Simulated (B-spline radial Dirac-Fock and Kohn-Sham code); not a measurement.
Relativistic shifts of the levels of Ds³⁸⁺

System: the Ds³⁸⁺ ion, [Xe] 4f14 5d4 (predicted ground configuration).

Both columns are ΔSCF binding energies of the configuration average from an atomic code on a B-spline grid: non-relativistic Hartree-Fock with a point nucleus, and Dirac-Fock with a finite nucleus and the Coulomb interaction alone, averaged over the two j levels with weights 2j+1.

| shell | Hartree-Fock (eV) | Dirac-Fock (eV) | shift (eV) | shift (%) |
| --- | --- | --- | --- | --- |
| 1s | 147610.0 | 184406.9 | +36796.88 | +24.93 |
| 2s | 27775.7 | 38346.5 | +10570.81 | +38.06 |
| 2p | 27036.4 | 30762.5 | +3726.05 | +13.78 |
| 3s | 8424.2 | 11235.5 | +2811.34 | +33.37 |
| 3p | 8051.5 | 9151.1 | +1099.54 | +13.66 |
| 3d | 7363.1 | 7342.9 | -20.12 | -0.27 |
| 4s | 3245.6 | 4090.9 | +845.24 | +26.04 |
| 4p | 3061.2 | 3390.3 | +329.12 | +10.75 |
| 4d | 2717.5 | 2716.9 | -0.69 | -0.03 |
| 4f | 2239.3 | 2164.3 | -74.97 | -3.35 |
| 5s | 1593.1 | 1878.7 | +285.53 | +17.92 |
| 5p | 1501.5 | 1612.8 | +111.27 | +7.41 |
| 5d | 1346.5 | 1349.0 | +2.46 | +0.18 |

Relativity binds 1s, 2s, 2p, 3s, 3p, 4s, 4p, 5s, 5p, 5d more strongly, among those listed most of all 2s in relative terms, and 3d, 4d, 4f more weakly, because the contracted s and p shells screen the nucleus better.

Values without a named source are computed, but for edge energies of neutral atoms, which are taken from tables.
